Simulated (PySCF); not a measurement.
## Computed properties of Ga(F)(Me)2(OH2) (C2H8FGaO), SMILES O.[CH3][Ga]([CH3])[F] (of its parts, which are bonded in the computed structure), neutral, multiplicity 1

Ga(F)(Me)2(OH2) (C2H8FGaO), SMILES O.[Ga]([CH3])([CH3])[F] (of its parts, which are bonded in the computed structure), neutral, multiplicity 1. Coordinates come from a PBE0-D3(BJ)/def2-SVP optimisation. The values are those of a single conformer. All values are computed for the isolated molecule unless a solvent is named; none is compared with measurement here.

**Structure.** All 33 harmonic modes at PBE0-D3(BJ)/def2-SVP (PySCF) are real, so it is a minimum.

**Vibrations.** The strongest infrared lines (harmonic, unscaled, degenerate partners summed) lie at 3581 cm⁻¹ (178 km/mol, H 95 %), 814 cm⁻¹ (166 km/mol, H 83 %), 752 cm⁻¹ (118 km/mol, H 80 %, C 18 %). The softest mode is at 49 cm⁻¹ and the zero-point energy is 62.3 kcal/mol.

**Electronic structure.** B3LYP/def2-TZVP (PySCF) places the frontier levels at -7.41 and -0.26 eV, a gap of 7.15 eV, and gives a dipole moment of 2.66 D and a mean polarisability of 59.0 bohr³. PBE/def2-TZVP (PySCF) at the same geometry gives -6.35 and -0.74 eV, so its gap is 1.54 eV narrower. An orbital gap is neither the optical nor the fundamental gap.

**Excitations.** TDA-CAM-B3LYP/def2-SVPD (PySCF) has S1 at 6.70 eV (185 nm, f = 0.097, bright); the most intense of the 10 singlets computed lies at 6.70 eV (f = 0.10). T1 (TDA) is at 6.36 eV, 0.34 eV under S1. TDA-PBE/def2-SVPD (PySCF) puts S1 at 5.44 eV. No vertical singlet excitation falls in the visible range (under 3.1 eV).

**NMR.** GIAO shifts at PBE0/pcSseg-1 (PySCF) (non-relativistic, atoms alike by connectivity averaged): ¹³C at -6.1 ppm against TMS; ¹H from 0.1 to 3.7 ppm against TMS; ¹⁹F at -172.3 ppm against CFCl3.
